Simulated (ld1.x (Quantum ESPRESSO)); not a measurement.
Building the TM potential for cobalt (Co) (PBE, non-relativistic).

cobalt (Co), norm-conserving Troullier–Martins (Kleinman–Bylander form), made with ld1.x (Quantum ESPRESSO) 7.5 (PBE, non-relativistic). Core [Ne], reference 3s2 3p6 3d7 4s2 4p0. Waves: 3s (bound): rc 1.20 bohr; 3p (bound): rc 0.70 bohr; 3d (bound): rc 1.25 bohr. Local part: the d channel. Core correction: Bessel-smoothed model core inside 0.66 bohr.

Occupied shells without a wave of their own: 4s. They enter only through the test configuration that unscreens the potential, and ld1.x also counts them in the model core charge.

All-electron outer shells of the reference configuration (PBE, non-relativistic, ld1.x):

```json
{"shell": "2p", "level (eV)": "-766.56", "outermost node (bohr)": "–", "outermost maximum (bohr)": "0.17"}
{"shell": "3s", "level (eV)": "-99.89", "outermost node (bohr)": "0.32", "outermost maximum (bohr)": "0.67"}
{"shell": "3p", "level (eV)": "-65.10", "outermost node (bohr)": "0.29", "outermost maximum (bohr)": "0.68"}
{"shell": "3d", "level (eV)": "-8.51", "outermost node (bohr)": "–", "outermost maximum (bohr)": "0.66"}
{"shell": "4s", "level (eV)": "-5.36", "outermost node (bohr)": "0.97", "outermost maximum (bohr)": "2.35"}
{"shell": "4p", "level (eV)": "-1.31", "outermost node (bohr)": "1.05", "outermost maximum (bohr)": "3.25"}
```

(1) Estimate the cutoffs (Ry, on a coarse ladder) from which the occupation-weighted sum of valence levels, in a spherical-Bessel basis at the reference potential, stays within 10 and 1 mRy of its value at 400 Ry.

(2) What does a ghost test show?

(3) Tests: 3s2 3p6 3d7 4s1 4p0; 3s2 3p6 3d7 4s0 4p0; 3s2 3p6 3d6 4s0 4p0; 3s2 3p5 3d7 4s2 4p0; 3s2 3p6 3d7 4s1.5 4p0; 3s2 3p6 3d8 4s1 4p0; 3s2 3p6 3d6 4s2 4p0. Which has the largest error in its energy relative to the reference configuration, and how large is it?

Answers

(1) 160 Ry and 300 Ry.

(2) No extra level below or beside the all-electron valence levels (s, p, d, f tested).

(3) 3s2 3p6 3d6 4s0 4p0, with -4110 meV (all-electron minus pseudo) on +61.52 eV.

ld1.x takes every shell without a wave as core, so the model core holds the 4s electrons as well and exchange and correlation see them twice. This cancels in the reference configuration, but the file is broken for other ones, and its errors say nothing about a proper core correction.

The calculation behind this took 1.6 s of wall time on one thread (processor not recorded).
